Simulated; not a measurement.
A nucleus of charge 108.8 with 109 electrons, 109 electrons, occupied as [Rn] 5f14 6d7 7s2.

All-electron calculation, scalar-relativistic Kohn-Sham, PBE, spin-polarised, spherical densities, point nucleus; open shells are filled with parallel spins first (spin-orbit coupling, left out, can overturn this in heavy ions). Program: a radial shooting solver on a logarithmic mesh with Libxc functionals.

Energy parts (eV):
total: -1183290.96
kinetic: 1550586.32
electron-nucleus: -3141330.55
Hartree: 425060.26
exchange-correlation: -17606.99

Orbitals (lengths in bohr, moments of r in powers of bohr; r(max) is where P^2 peaks):
| orbital | occ. | eigenvalue (eV) | r(max) | <r^2> | <1/r> |
|---|---|---|---|---|---|
| 1s up | 1 | -178733.2 | 0.005632 | 0.0001539 | 177.4 |
| 1s down | 1 | -178733.2 | 0.005632 | 0.0001539 | 177.4 |
| 2s up | 1 | -35870.62 | 0.03609 | 0.002250 | 41.72 |
| 2s down | 1 | -35870.54 | 0.03609 | 0.002250 | 41.72 |
| 2p up | 3 | -27320.31 | 0.03314 | 0.002297 | 30.14 |
| 2p down | 3 | -27320.23 | 0.03314 | 0.002297 | 30.14 |
| 3s up | 1 | -9523.250 | 0.1042 | 0.01462 | 14.91 |
| 3s down | 1 | -9523.222 | 0.1042 | 0.01462 | 14.91 |
| 3p up | 3 | -7236.563 | 0.1122 | 0.01730 | 11.78 |
| 3p down | 3 | -7236.534 | 0.1122 | 0.01730 | 11.78 |
| 3d up | 5 | -5797.853 | 0.09276 | 0.01471 | 10.65 |
| 3d down | 5 | -5797.797 | 0.09276 | 0.01471 | 10.65 |
| 4s up | 1 | -2668.080 | 0.2310 | 0.06552 | 6.508 |
| 4s down | 1 | -2668.014 | 0.2310 | 0.06552 | 6.508 |
| 4p up | 3 | -1929.207 | 0.2571 | 0.08217 | 5.330 |
| 4p down | 3 | -1929.149 | 0.2571 | 0.08217 | 5.330 |
| 4d up | 5 | -1381.252 | 0.2597 | 0.08862 | 4.779 |
| 4d down | 5 | -1381.183 | 0.2597 | 0.08862 | 4.779 |
| 4f up | 7 | -859.9827 | 0.2195 | 0.08090 | 4.426 |
| 4f down | 7 | -859.9163 | 0.2195 | 0.08090 | 4.426 |
| 5s up | 1 | -665.6689 | 0.4626 | 0.2563 | 3.061 |
| 5s down | 1 | -665.5090 | 0.4626 | 0.2563 | 3.061 |
| 5p up | 3 | -422.8758 | 0.5282 | 0.3428 | 2.512 |
| 5p down | 3 | -422.7386 | 0.5283 | 0.3428 | 2.512 |
| 5d up | 5 | -226.5754 | 0.5827 | 0.4462 | 2.136 |
| 5d down | 5 | -226.4438 | 0.5827 | 0.4459 | 2.136 |
| 5f up | 7 | -46.6700 | 0.6573 | 0.7177 | 1.667 |
| 5f down | 7 | -46.3675 | 0.6571 | 0.7114 | 1.671 |
| 6s up | 1 | -109.9581 | 0.9328 | 1.119 | 1.356 |
| 6s down | 1 | -109.3161 | 0.9314 | 1.112 | 1.361 |
| 6p up | 3 | -48.5387 | 1.141 | 1.810 | 1.029 |
| 6p down | 3 | -47.2746 | 1.137 | 1.793 | 1.036 |
| 6d up | 5 | -4.6981 | 1.553 | 4.820 | 0.6468 |
| 6d down | 2 | -3.1388 | 1.549 | 5.252 | 0.6345 |
| 7s up | 1 | -7.1148 | 2.274 | 8.278 | 0.4710 |
| 7s down | 1 | -5.9144 | 2.312 | 8.948 | 0.4545 |

The highest occupied level is 6d down at -3.139 eV. Spin moment in Bohr magnetons: 3. Summed over all electrons, <r^2> = 84.85 bohr^2, which gives a Langevin (diamagnetic) susceptibility term of -67.2 x 10^-6 cm^3/mol. The density falls to 0.001 e/bohr^3 at r = 4.62 bohr.

The run behind this took 0.53 s of wall time on one thread (processor not recorded).
